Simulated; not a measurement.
Consider the formal exchange of groups at a Ge–Ge bond: `[F][GeH2][GeH3]` + `C=C(N)Cl` → `N/C(Cl)=[CH]/[GeH3]` + `[F][GeH3]`.

Isolated molecules relaxed with PBE0-D4/def2-TZVP; ΔE leaves out vibrations. CCSD(T)/CBS adds triple-zeta CCSD(T) − MP2 to the extrapolated MP2 energy (def2 sets, frozen cores). Functionals use def2-TZVPP. For Ge outer-core shells are correlated without core-valence functions, which leaves a few kJ/mol of doubt a bond. Scalar relativity is left out up to krypton. One conformer a species, not always the lowest.

```json
{"species": "`[F][GeH2][GeH3]`", "r2SCAN-D4 energy (Eh)": "-4256.87282"}
{"species": "`C=C(N)Cl`", "r2SCAN-D4 energy (Eh)": "-593.51099"}
{"species": "`N/C(Cl)=[CH]/[GeH3]`", "r2SCAN-D4 energy (Eh)": "-2671.70496"}
{"species": "`[F][GeH3]`", "r2SCAN-D4 energy (Eh)": "-2178.66481"}
```

Question: Work out ΔE.

Answer: ΔE = (-2671.70496) + (-2178.66481) − (-4256.87282) − (-593.51099) = 0.01404 Eh = +36.9 kJ/mol. CCSD(T)/CBS gives +31.6 kJ/mol.

Largest T1 diagnostic among the species: 0.012.

In def2-TZVPP, CCSD(T) changes the Hartree–Fock value by −5.3 kJ/mol (the triples alone add −2.3 kJ/mol) and MP2 changes it by −11.3 kJ/mol. The D4 term adds −5.2 kJ/mol with B3LYP and −2.9 kJ/mol with PBE0; it sums over pairs of atoms, weighted by their polarisabilities, and B3LYP, whose exchange is more repulsive, gets the larger term.

B3LYP here is the variant with VWN-RPA as its local correlation; programs differ in this.

Wall times of runs on species here (5 to 11 atoms): PBE0-D4/def2-TZVPP single point (4 runs), 1.6 to 4.9 s each; r2SCAN-D4/def2-TZVPP single point (4 runs), 2.7 to 8 s each; PBE0-D4/def2-TZVP vibrational analysis (3 runs), 36 to 98 s each; CCSD(T)/def2-TZVPP single point (4 runs), 15 s to 6 min each. They ran on 2 to 4 threads of Arm Neoverse V1 or Arm Neoverse V2 (where recorded). Some hosts were shared, and the program was a development build.
